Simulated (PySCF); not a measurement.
## A survey of ¹⁵N NMR shifts

[PySCF: geometry: GFN2-xTB; shielding tensors at PBE0/pcSseg-1 (GIAO); no solvent model; single conformer; relativity neglected; fast rotation and ring inversion assumed for equivalent nuclei]

Shieldings were converted by a linear fit to measured shifts: ¹⁵N: δ = -148.07 − 0.921σ (rms 6.3 ppm, 71 shifts vs CH3NO2, solution or neat liquid). Occasional misses reach two or three times the rms, and more in compound classes unlike the fitted ones.

(1) Give the ¹⁵N shifts of `CS[Si@@H](N)[SiH2]CC#N`, `C=Cc1cc(S[SiH2]N)n[nH]1`.

(2) Order these by ¹⁵N shift, lowest first.
A. Cc1[nH]c(F)cp1
B. N#CCCP
C. C#C/C(Cl)=C\C(N)=O
D. C1C[SiH2]N[SiH2]1
E. [O-][n+]1ccc(Cl)cc1

Results:

(1) 
```
                                                          compound                             environment  δ (ppm)
          [CH3:1][S:2][Si@@H:3]([NH2:4])[SiH2:5][CH2:6][C:7]#[N:8]                    N8: nitrile nitrogen   -124.5
          [CH3:1][S:2][Si@@H:3]([NH2:4])[SiH2:5][CH2:6][C:7]#[N:8]          N4: nitrogen bonded to Si, 2 H   -378.3
[CH2:1]=[CH:2][c:3]1[cH:4][c:5]([S:6][SiH2:7][NH2:8])[n:9][nH:10]1  N9: pyridine-type nitrogen of an azole    -98.8
[CH2:1]=[CH:2][c:3]1[cH:4][c:5]([S:6][SiH2:7][NH2:8])[n:9][nH:10]1         N10: pyrrole-type ring nitrogen   -204.1
[CH2:1]=[CH:2][c:3]1[cH:4][c:5]([S:6][SiH2:7][NH2:8])[n:9][nH:10]1          N8: nitrogen bonded to Si, 2 H   -386.9
```

(2) D (-387.7 ppm, nitrogen bonded to 2 Si, H, in a 5-membered ring), C (-287.1 ppm, amide-type nitrogen), A (-225.8 ppm, pyrrole-type ring nitrogen), B (-120.8 ppm, nitrile nitrogen), E (-85.6 ppm, cationic ring nitrogen).

Timing: 7 timed runs behind this (PBE0/pcSseg-1 NMR shielding; inputs of 11 to 19 atoms) took 16 s to 2.6 min of wall time each (median 35 s), on one thread of various Arm Neoverse and Intel Xeon processors (where recorded). Some hosts were shared with other jobs, which can slow a run.
